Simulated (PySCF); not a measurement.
C4H10N, SMILES [CH2]C(C)(C)N, multiplicity 2. Coordinates come from a PBE-D3(BJ)/def2-SVP optimisation. The isomer is the one that the SMILES or the coordinates give; other isomers of the formula were not compared. One conformer was computed; it need not be the lowest.

Computed equilibrium geometry at PBE-D3(BJ)/def2-SVP (PySCF confirms it by a frequency run) as Cartesian coordinates in Å, and its point group (one conformer of several):
point group Cs.
```xyz
15

C      1.1420     1.0263     0.0000
C      0.0394     0.0101     0.0000
C      0.0876    -0.8642    -1.2613
C      0.0876    -0.8642     1.2613
N     -1.2830     0.7095     0.0000
H      1.4515     1.5050    -0.9438
H      1.4515     1.5050     0.9438
H      0.0440    -0.2379    -2.1772
H     -0.7755    -1.5590    -1.2800
H      1.0266    -1.4508    -1.2988
H     -0.7755    -1.5590     1.2800
H      0.0440    -0.2379     2.1772
H      1.0266    -1.4508     1.2988
H     -1.3257     1.3355    -0.8182
H     -1.3257     1.3355     0.8182
```
Charge 0, spin multiplicity 2.
